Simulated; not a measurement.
The californium ion Cf2+, configuration [Rn] 5f(5/2: 6, 7/2: 3) 7p(1/2: 1, 3/2: 0) (not the ground configuration). Method: Dirac Kohn-Sham, BLYP, spin-unpolarised, spherical densities, finite nucleus; Fermi nuclear charge, rms radius 5.84 fm (estimated from 0.836 A^(1/3) + 0.57 fm); computed with a radial shooting solver on a logarithmic mesh with Libxc functionals.

Normalised radial functions P(r) = r R(r) (large component), r in bohr:

r,5f7/2
0.001153,0.0000
0.001863,0.0000
0.003034,0.0000
0.004904,0.0000
0.007988,0.0001
0.01291,0.0004
0.02103,0.0025
0.03399,0.0123
0.05537,0.0532
0.08948,0.1765
0.1458,0.4091
0.2356,0.5056
0.3837,0.0174
0.6202,-0.7795
1.002,-0.9736
1.633,-0.5771
2.639,-0.1985
4.298,-0.0328
6.946,-0.0017
11.32,0.0000

5f7/2: eigenvalue -23.686 eV, 1 radial node at r = 0.388 bohr, <r> = 1.16 bohr, 90 % of the charge inside 1.85 bohr.

Cost: the calculation behind this needed 0.19 s on one thread (processor not recorded).
